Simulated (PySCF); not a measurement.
**Successive ionisation energies of curium**

Calculated with PySCF 2.14, two-component X2C-1e (Gaussian nucleus, no Breit or QED terms), each ion in its own even-tempered basis; GMP2 freezes the deep shells of the larger ions and drops the highest virtual spinors; eV.

| ion | configuration | GHF (spin-free) | GHF (screened spin-orbit) | GMP2 (screened spin-orbit) | NIST | kind |
| --- | --- | --- | --- | --- | --- | --- |
| Cm⁷⁴⁺ | [Ar] 3d4 | 9500.9 | 9635.2 | 9636.1 | 9630 ± 90 | theoretical |
| Cm⁷⁵⁺ | [Ar] 3d3 | 9692.4 | 9824.0 | 9824.9 | 9820 ± 100 | theoretical |
| Cm⁷⁶⁺ | [Ar] 3d2 | 9885.5 | 10031.5 | 10031.4 | 10020 ± 110 | theoretical |
| Cm⁷⁷⁺ | [Ar] 3d1 | 10067.9 | 10223.4 | 10223.1 | 10220 ± 120 | theoretical |
| Cm⁷⁸⁺ | [Ar] | 11098.9 | 10763.2 | 10764.5 | 10760 ± 120 | theoretical |
| Cm⁷⁹⁺ | [Ne] 3s2 3p5 | 11263.0 | 10929.0 | 10930.4 | 10920 ± 140 | theoretical |
| Cm⁸⁰⁺ | [Ne] 3s2 3p4 | 11428.0 | 11110.1 | 11110.9 | 11100 ± 150 | theoretical |
| Cm⁸¹⁺ | [Ne] 3s2 3p3 | 11648.7 | 11278.1 | 11278.9 | 11270 ± 160 | theoretical |
| Cm⁸²⁺ | [Ne] 3s2 3p2 | 11815.7 | 12760.3 | 12762.1 | 12740 ± 170 | theoretical |
| Cm⁸³⁺ | [Ne] 3s2 3p1 | 11984.1 | 12964.2 | 12963.9 | 12950 ± 190 | theoretical |
| Cm⁸⁴⁺ | [Ne] 3s2 | 13377.2 | 13373.7 | 13377.8 | 13350 ± 200 | theoretical |
| Cm⁸⁵⁺ | [Ne] 3s1 | 13567.8 | 13564.2 | 13565.2 | 13550 ± 220 | theoretical |
